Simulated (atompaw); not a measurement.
Pseudopotential generation for lanthanum: PAW (atompaw), PBE, scalar-relativistic.

lanthanum, PAW, made with atompaw 4.2.0.5 (PBE, scalar-relativistic). Core [Kr] 4d10, reference 4f0 5s2 5p6 5d1 6s2 6p0. Waves: 5s (bound): rc 2.10 bohr; 6s (bound): rc 2.90 bohr; 5p (bound): rc 2.90 bohr; 6p (bound, empty): rc 2.90 bohr; 5d (bound): rc 2.90 bohr; 5d channel at 1.85 Ry: rc 2.90 bohr; 4f (bound, empty): rc 1.55 bohr; 4f channel at 0.35 Ry: rc 1.55 bohr. Local part: troulliermartins scheme with l = 4 at -0.5 Ry, radius 1.90 bohr. Core correction: smooth core density matched at 1.80 bohr. Augmentation charge: besselshape compensation charge, radius 2.65 bohr; PAW radius 2.90 bohr; waves and projectors: custom polynom vanderbiltortho.

All-electron outer shells of the reference configuration (PBE, scalar-relativistic, ld1.x):

```
shell  level (eV)  outermost node (bohr)  outermost maximum (bohr)
   4p     -200.00                   0.34                      0.63
   4d     -103.85                   0.32                      0.68
   5s      -38.92                   0.77                      1.41
   5p      -22.40                   0.83                      1.58
   4f       -4.35                      –                      0.75
   6s       -3.68                   1.86                      3.84
   5d       -3.09                   0.95                      2.21
   6p       -1.35                   2.21                      4.93
```

Results:

| Quantity | Value |
| --- | --- |
| Cutoffs needed | 10 Ry and 18 Ry (the cutoffs (Ry, on a coarse ladder) from which the occupation-weighted sum of valence levels, in a spherical-Bessel basis at the reference potential, stays within 10 and 1 mRy of its value at 400 Ry) The cutoffs count occupied waves only; the empty 4f level needs 45 Ry at the loose tolerance. |
| Ghost test | ghost state, extra bound levels that the all-electron valence spectrum of the same l lacks: s at -1.64 eV; a true bound ghost makes a file unfit for plane-wave use (spherical-Bessel basis up to 400 Ry, 20 bohr box) |
| Lowest eigenvalue of the overlap operator | 0.64 (s channel) |
| Overlap eigenvalues printed by atompaw (projector basis) | 0.446, 1.05, 1.57, 3.58, 41.3, 73.5, 761, 1.84e+03 |
| Share of each valence orbital outside the PAW sphere | 5s 2 %, 6s 87 %, 5p 6 %, 6p 96 %, 5d 45 %, 4f 3 % |

Generation and tests took about 20 s on one core of a shared server CPU.
